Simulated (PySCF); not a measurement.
C₄H₁₀N, SMILES CC[N]CC, doublet, GFN2-xTB optimised geometry.

```
15

C      2.18     0.51    -2.53
C      1.52     0.55    -1.15
N      0.24    -0.03    -1.20
C     -0.27    -0.56     0.00
C     -1.79    -0.56     0.00
H      2.38    -0.52    -2.82
H      1.52     0.96    -3.27
H      3.12     1.06    -2.51
H      2.17     0.09    -0.39
H      1.40     1.61    -0.86
H      0.13    -0.05     0.90
H      0.08    -1.61     0.07
H     -2.16    -1.06    -0.89
H     -2.16     0.46     0.00
H     -2.17    -1.08     0.88
```

Density from PySCF with unrestricted PBE0/def2-TZVP at that geometry.

Minimum of the electron density along straight lines between bonded atoms, close to the bond critical point (lines longer than 1.1 times the sum of covalent radii, or with two minima, are not listed):

```
bond    length / Å  ρ at the minimum / e bohr⁻³  ∇²ρ there / e bohr⁻⁵  position (fraction from the first atom)
------  ----------  ---------------------------  --------------------  ---------------------------------------
C1–C2        1.526                        0.248                 -0.62                                     0.49
C2–N3        1.406                        0.303                 -0.91                                     0.39
N3–C4        1.406                        0.303                 -0.91                                     0.61
C4–C5        1.526                        0.247                 -0.62                                     0.51
C1–H6        1.087                        0.280                 -0.96                                     0.64
C1–H7        1.086                        0.281                 -0.97                                     0.64
C1–H8        1.087                        0.279                 -0.96                                     0.64
C2–H9        1.106                        0.272                 -0.91                                     0.64
C2–H10       1.106                        0.269                 -0.90                                     0.64
C4–H11       1.106                        0.272                 -0.91                                     0.64
C4–H12       1.106                        0.269                 -0.90                                     0.64
C5–H13       1.086                        0.281                 -0.97                                     0.64
C5–H14       1.087                        0.280                 -0.96                                     0.64
C5–H15       1.087                        0.279                 -0.96                                     0.64
```
